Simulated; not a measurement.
The thorium anion Th- inside a hard spherical wall (all orbitals vanish at R), configuration held at [Rn] 6d3 7s2 and not refilled when levels cross. Method: scalar-relativistic Kohn-Sham, PBEsol, spin-polarised, spherical densities, finite nucleus; open shells are filled with parallel spins first (spin-orbit coupling, left out, can overturn this in heavy ions); Fermi nuclear charge, rms radius 5.7848 fm; computed with a radial shooting solver on a logarithmic mesh with Libxc functionals. Eigenvalues in eV for spin up, with the zero of energy where the potential of the charges vanishes at infinity; a dash marks a level that is unbound or too diffuse for the functional's potential to be trusted. A positive occupied level is held by the wall or, in an anion where self-interaction has pushed it up, behind a barrier. The pressure on the wall is -dE/dV.

R (bohr)  E (hartree)  kinetic (hartree)    e(6s)    e(6p)   e(7s)   e(6d)  e(7p, empty)  e(7d, empty)  pressure (GPa)
20        -26426.9671          30766.064  -40.425  -18.153  -0.321   1.362         1.886         2.572        0.000322
15        -26426.9662          30766.068  -40.308  -18.038  -0.237   1.462         2.158         3.670         0.00457
12        -26426.9628          30766.087  -40.056  -17.789  -0.057   1.676         2.537         5.005          0.0395
10        -26426.9528          30766.140  -39.577  -17.322   0.289   2.073         3.158         6.753           0.216
8         -26426.9104          30766.343  -38.324  -16.117   1.271   3.108         4.780        10.493            1.52
6         -26426.6933          30767.224  -34.945  -12.968   4.670   6.099        10.121        20.530            15.2
3         -26419.3348          30794.603   -7.786   14.686  67.744  43.481        92.836        130.33            3040
2.5       -26409.6159          30827.617   12.350   39.312  129.84  78.248        165.94        216.35           11500

Cost: 8 timed runs behind this needed 0.37 to 0.52 s of wall time each (median 0.41 s), on one thread of Arm Neoverse N1. The hosts were shared with other jobs.
